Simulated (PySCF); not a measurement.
Identify the unknown among the candidates.

All candidates are C5H10O3.

* NMR, other nuclei: isotropic shieldings of nuclei other than C and H, by class: -92 (1 O), 99 (1 O), 252 (1 O) ppm [GIAO PBE0/pcSseg-1]
* Rotational structure: rotational constants A, B, C: 3.453, 1.351, 1.156 GHz [GFN2-xTB]
* Triplet: lowest triplet excitation (Tamm–Dancoff): 5.50 eV [TDA wB97X-D/def2-SVPD]
* UV, strongest line: among the 8 lowest singlet transitions: S5 at 8.40 eV (148 nm, f = 0.107) [TDDFT wB97X-D/def2-SVPD]
* Polarisability: 71.7 au [wB97X-D/def2-SVPD]
* UV, first state: lowest singlet excitation: 5.97 eV (208 nm, f = 0.000) [TDDFT wB97X-D/def2-SVPD]
* 1H NMR: chemical shifts (computed TMS as zero) by class: 5.64 (2 H), 3.74 (2 H), 2.19 (3 H), 1.39 (3 H) ppm [GIAO PBE0/pcSseg-1]
* Dipole: 1.13 D [wB97X-D/def2-SVPD]
* 13C NMR: chemical shifts (computed TMS as zero) by class: 177.8 (1 C), 84.9 (1 C), 63.8 (1 C), 23.1 (1 C), 13.9 (1 C) ppm [GIAO PBE0/pcSseg-1]

Electronic properties: PySCF, gas phase, density fitting. Levels stand in brackets. One conformer (not necessarily the lowest) at the GFN2-xTB geometry, without solvent, vibrations or thermal averaging. NMR values are class means; diastereotopic atoms form classes of their own.

Question: Which candidate is it?
A. `CCCOC(=O)OC`
B. `COCCCC(=O)O`
C. `CO[C@@H]1OC[C@H](C)O1`
D. `CCOCOC(C)=O`
E. `COC(=O)CCCO`

Answer: D. It is `CCOCOC(C)=O`. Numbering: `[CH3:1][CH2:2][O:3][CH2:4][O:5][C:6]([CH3:7])=[O:8]`. Its formula, C5H10O3, gives 1 degree of unsaturation: 0 rings and 1 π bond in the structure found. 5 carbons fall into 5 classes; from least to most shielded: ester carbonyl carbon [C6] (177.8 ppm), sp3 carbon bearing two oxygens [C4] (84.9 ppm), sp3 carbon bound to oxygen [C2] (63.8 ppm), methyl carbon next to a carbonyl [C7] (23.1 ppm), methyl carbon [C1] (13.9 ppm). Hydrogen classes from least to most shielded: 2 H on an sp3 carbon bearing two oxygens, C4 (5.64 ppm, a mean of values up to 1.4 ppm apart in this geometry), 2 H on an sp3 carbon bound to oxygen, C2 (3.74 ppm), 3 H on a methyl carbon next to a carbonyl, C7 (2.19 ppm), 3 H on a methyl carbon, C1 (1.39 ppm, a mean of values up to 1.7 ppm apart in this geometry). The other shieldings belong to: -92 ppm, ester carbonyl oxygen [O8]; 99 ppm, ester single-bonded oxygen [O5]; 252 ppm, ether oxygen [O3]. The optimised geometry has point group C1 and is an asymmetric top.

The others, at the same levels:
- `COCCCC(=O)O` fails: its computed 13C shifts are 178.9 (1 C), 73.9 (1 C), 61.4 (1 C), 29.2 (1 C), 28.0 (1 C) ppm, 1H shifts are 6.09 (1 H), 3.52 (2 H), 3.50 (3 H), 2.63 (2 H), 1.82 (2 H) ppm and rotational constant A is 3.623 GHz (against 3.453 GHz).
- `CCCOC(=O)OC` fails: its computed 13C shifts are 163.7 (1 C), 73.5 (1 C), 56.3 (1 C), 25.7 (1 C), 11.2 (1 C) ppm, 1H shifts are 3.99 (2 H), 3.89 (3 H), 1.76 (2 H), 0.99 (3 H) ppm and rotational constant A is 8.094 GHz (against 3.453 GHz).
- `CO[C@@H]1OC[C@H](C)O1` fails: its computed 13C shifts are 123.1 (1 C), 76.2 (1 C), 72.4 (1 C), 55.1 (1 C), 25.4 (1 C) ppm, 1H shifts are 5.76 (1 H), 4.35 (1 H), 4.21 (1 H), 3.61 (1 H), 3.47 (3 H), 1.33 (3 H) ppm and smallest rotational constant is 1.488 GHz (against 1.156 GHz).
- `COC(=O)CCCO` fails: its computed 13C shifts are 181.6 (1 C), 65.2 (1 C), 53.7 (1 C), 33.6 (1 C), 32.8 (1 C) ppm, 1H shifts are 3.87 (3 H), 3.86 (2 H), 2.61 (2 H), 1.77 (2 H), -0.39 (1 H) ppm and rotational constant A is 5.874 GHz (against 3.453 GHz).

Each candidate is one conformer, not necessarily the lowest. The conformers computed, where there is a choice (atom-mapped SMILES and torsion angles):
- `[CH3:1][CH2:2][O:3][CH2:4][O:5][C:6]([CH3:7])=[O:8]`: C1–C2–O3–C4 65°, C2–O3–C4–O5 69°, O3–C4–O5–C6 -105°, C4–O5–C6–C7 179°
- `[CH3:1][CH2:2][CH2:3][O:4][C:5](=[O:6])[O:7][CH3:8]`: C1–C2–C3–O4 180°, C2–C3–O4–C5 180°, C3–O4–C5–O6 0°, O4–C5–O7–C8 180°

The conformers of `COCCCC(=O)O`, `CO[C@@H]1OC[C@H](C)O1` and `COC(=O)CCCO` aren't listed.

Wall-clock times with 18 atoms in the input: PBE0/pcSseg-1 NMR shielding (5 runs), 24 to 31 s each; TDDFT PBE0/def2-SVPD, 49 s; TDDFT wB97X-D/def2-SVPD, 52 s. They ran on one thread of various AMD EPYC and Arm Neoverse processors (where recorded). Each time covers all that its run computed. Some hosts were shared, so the times are rough.
